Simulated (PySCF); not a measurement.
Point-charge models of `[Si@@H](C([SiH3])[SiH3])(C(F)(F)F)OC` against its computed dipole.

Coordinates (GFN2-xTB, Å) and charges (e) from the PBE0/pcSseg-1 density (PySCF):

```json
{"atom": "C1", "x": "2.678", "y": "-1.578", "z": "0.439", "Mulliken": "-0.0119", "IAO": "-0.1988", "Hirshfeld": "-0.0288", "ESP-fitted": "-0.2198"}
{"atom": "O2", "x": "1.307", "y": "-1.298", "z": "0.565", "Mulliken": "-0.6404", "IAO": "-0.6364", "Hirshfeld": "-0.2203", "ESP-fitted": "-0.3204"}
{"atom": "Si3", "x": "0.499", "y": "0.081", "z": "0.784", "Mulliken": "+1.0067", "IAO": "+1.1119", "Hirshfeld": "+0.3943", "ESP-fitted": "+0.5150"}
{"atom": "C4", "x": "-1.285", "y": "-0.294", "z": "0.333", "Mulliken": "-1.1276", "IAO": "-0.9400", "Hirshfeld": "-0.2779", "ESP-fitted": "-0.5589"}
{"atom": "Si5", "x": "-1.528", "y": "-0.752", "z": "-1.515", "Mulliken": "+0.4909", "IAO": "+0.5986", "Hirshfeld": "+0.3022", "ESP-fitted": "+0.2958"}
{"atom": "Si6", "x": "-2.464", "y": "1.096", "z": "0.899", "Mulliken": "+0.4842", "IAO": "+0.5936", "Hirshfeld": "+0.3025", "ESP-fitted": "+0.3666"}
{"atom": "C7", "x": "1.237", "y": "1.375", "z": "-0.482", "Mulliken": "+0.4988", "IAO": "+0.5187", "Hirshfeld": "+0.1636", "ESP-fitted": "+0.3475"}
{"atom": "F8", "x": "0.464", "y": "2.455", "z": "-0.712", "Mulliken": "-0.2740", "IAO": "-0.2848", "Hirshfeld": "-0.0957", "ESP-fitted": "-0.1688"}
{"atom": "F9", "x": "1.483", "y": "0.833", "z": "-1.696", "Mulliken": "-0.2775", "IAO": "-0.2884", "Hirshfeld": "-0.0938", "ESP-fitted": "-0.1580"}
{"atom": "F10", "x": "2.429", "y": "1.863", "z": "-0.062", "Mulliken": "-0.2845", "IAO": "-0.2913", "Hirshfeld": "-0.1089", "ESP-fitted": "-0.1846"}
{"atom": "H11", "x": "2.774", "y": "-2.627", "z": "0.162", "Mulliken": "+0.1234", "IAO": "+0.1590", "Hirshfeld": "+0.0534", "ESP-fitted": "+0.1341"}
{"atom": "H12", "x": "3.191", "y": "-1.400", "z": "1.385", "Mulliken": "+0.1059", "IAO": "+0.1374", "Hirshfeld": "+0.0458", "ESP-fitted": "+0.1260"}
{"atom": "H13", "x": "3.132", "y": "-0.956", "z": "-0.335", "Mulliken": "+0.1108", "IAO": "+0.1409", "Hirshfeld": "+0.0393", "ESP-fitted": "+0.1154"}
{"atom": "H14", "x": "0.796", "y": "0.715", "z": "2.073", "Mulliken": "-0.0688", "IAO": "-0.1414", "Hirshfeld": "-0.0747", "ESP-fitted": "-0.0809"}
{"atom": "H15", "x": "-1.557", "y": "-1.182", "z": "0.909", "Mulliken": "+0.2106", "IAO": "+0.1811", "Hirshfeld": "+0.0496", "ESP-fitted": "+0.2235"}
{"atom": "H16", "x": "-1.362", "y": "0.440", "z": "-2.345", "Mulliken": "-0.0461", "IAO": "-0.1090", "Hirshfeld": "-0.0752", "ESP-fitted": "-0.0526"}
{"atom": "H17", "x": "-2.896", "y": "-1.260", "z": "-1.662", "Mulliken": "-0.0711", "IAO": "-0.1153", "Hirshfeld": "-0.0771", "ESP-fitted": "-0.0701"}
{"atom": "H18", "x": "-0.588", "y": "-1.799", "z": "-1.920", "Mulliken": "-0.0552", "IAO": "-0.1038", "Hirshfeld": "-0.0724", "ESP-fitted": "-0.0610"}
{"atom": "H19", "x": "-2.200", "y": "2.333", "z": "0.175", "Mulliken": "-0.0391", "IAO": "-0.1060", "Hirshfeld": "-0.0738", "ESP-fitted": "-0.0699"}
{"atom": "H20", "x": "-3.844", "y": "0.660", "z": "0.665", "Mulliken": "-0.0660", "IAO": "-0.1110", "Hirshfeld": "-0.0745", "ESP-fitted": "-0.0815"}
{"atom": "H21", "x": "-2.275", "y": "1.313", "z": "2.338", "Mulliken": "-0.0691", "IAO": "-0.1149", "Hirshfeld": "-0.0774", "ESP-fitted": "-0.0972"}
```

Question: Form Σ q r in debye for every column and set it beside the full dipole.

Answer: The full density gives (0.04, -1.88, 1.46) D, 2.38 D in size; dipole vectors point from the negative to the positive end.

| scheme | μx | μy | μz | size (D) | share of the full size (%) | angle to the full dipole (°) |
| --- | --- | --- | --- | --- | --- | --- |
| Mulliken | -0.15 | -1.23 | 2.30 | 2.62 | 110 | 24 |
| IAO | -1.03 | -1.49 | 2.52 | 3.10 | 130 | 29 |
| Hirshfeld | 0.05 | -1.08 | 0.95 | 1.44 | 60 | 4 |
| ESP-fitted | 0.01 | -1.90 | 1.49 | 2.41 | 101 | 1 |

Question: Which set comes closest?

Answer: Length of the difference vector: ESP-fitted 0.04 D, Hirshfeld 0.95 D, Mulliken 1.08 D, IAO 1.55 D. Closest: ESP-fitted. ESP charges are fitted to the potential around the molecule, whose slowest-falling term is the dipole's. The schemes that divide the density aren't constrained to reproduce the dipole.

Question: What is left for the Hirshfeld atoms' own dipoles?

Answer: The shares of the density sum to the whole, so what Σ q r misses lies in dipoles about the nuclei. The atomic dipoles sum to (0.04, -1.88, 1.46) − (0.05, -1.08, 0.95) = (-0.01, -0.80, 0.51) D, 0.95 D in size.

Question: With the origin at the mean of the coordinates, (0.000, 0.001, 0.000) Å, which are the largest single terms, by size, of the ESP-fitted dipole along the direction of the full one?

Answer: C7 -2.27, O2 -2.14, F8 +1.92, C1 -1.65, H15 +1.57 D; all 21 atoms together +2.41 D. The single terms depend on the origin, their sum doesn't.

Question: Give the size of the full dipole in other units.

Answer: 2.38 D = 0.938 au = 0.496 e·Å = 7.95 × 10⁻³⁰ C·m.

One conformer (not necessarily the lowest) at the GFN2-xTB geometry, without solvent, vibrations or thermal averaging.

The values belong to the conformer `[CH3:1][O:2][Si@H:3]([CH:4]([SiH3:5])[SiH3:6])[C:7]([F:8])([F:9])[F:10]`: C1–O2–Si3–C4 163°, O2–Si3–C4–Si5 -64°, O2–Si3–C7–F8 162°.

The PBE0/pcSseg-1 NMR shielding run behind this (21 atoms in its input) took 2.3 min of wall time on one thread of Arm Neoverse N1, with a peak memory of 1.1 GiB. The host was shared with other jobs, which can slow a run.
